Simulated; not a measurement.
One change: `N=[C](N)[GeH3]` becomes `N=[C]([SiH3])[GeH3]`.

PBE0-D4/def2-TZVP geometries, multiplicity 1. Each molecule was computed in one conformer, which needn't be the lowest.

Scalar relativity is left out up to krypton.

| property | `N=[C](N)[GeH3]` |
| --- | --- |
| HOMO–LUMO gap (B3LYP/def2-TZVPP) / eV | 6.91 |
| LUMO energy (B3LYP/def2-TZVPP) / eV | -0.02 |
| HOMO–LUMO gap (PBE/def2-TZVPP) / eV | 5.10 |
| HOMO–LUMO gap (ωB97M-V/def2-TZVPP) / eV | 11.52 |
| HOMO energy (PBE0/def2-TZVPP) / eV | -7.16 |
| size of the dipole moment (PBE/def2-TZVPP) / D | 3.17 |

(1) What does the change do to each property? (Estimate.)

Results:

(1) Computed: 
```tsv
property	`N=[C]([SiH3])[GeH3]`	shift
HOMO–LUMO gap (B3LYP/def2-TZVPP) / eV	5.24	-1.67
LUMO energy (B3LYP/def2-TZVPP) / eV	-1.46	-1.44
HOMO–LUMO gap (PBE/def2-TZVPP) / eV	3.31	-1.79
HOMO–LUMO gap (ωB97M-V/def2-TZVPP) / eV	10.08	-1.44
HOMO energy (PBE0/def2-TZVPP) / eV	-6.90	0.26
size of the dipole moment (PBE/def2-TZVPP) / D	1.29	-1.88
```

With PBE0 the HOMO rises by 0.26 eV and the LUMO falls by 1.47 eV, so the gap narrows by about 1.73 eV. PBE moves the HOMO by 0.21 eV and ωB97M-V by 0.35 eV. Dipoles are sizes alone; their direction can turn.

B3LYP here is the variant with VWN-RPA as its local correlation; programs differ in this.

Positive LUMOs are unbound, so they and the gaps depend on the basis.

Wall-clock times of runs on species here (10 to 11 atoms): PBE0-D4/def2-TZVPP single point (2 runs), 2.6 to 3.7 s each; wB97M-V/def2-TZVPP single point (2 runs), 10 to 13 s each; PBE0-D4/def2-TZVP relaxation (2 runs), 34 s to 2.7 min each. They ran on 4 threads of Arm Neoverse V1 or Intel Xeon Platinum 8259CL. The hosts were shared, so the times are rough. The program was a development build.
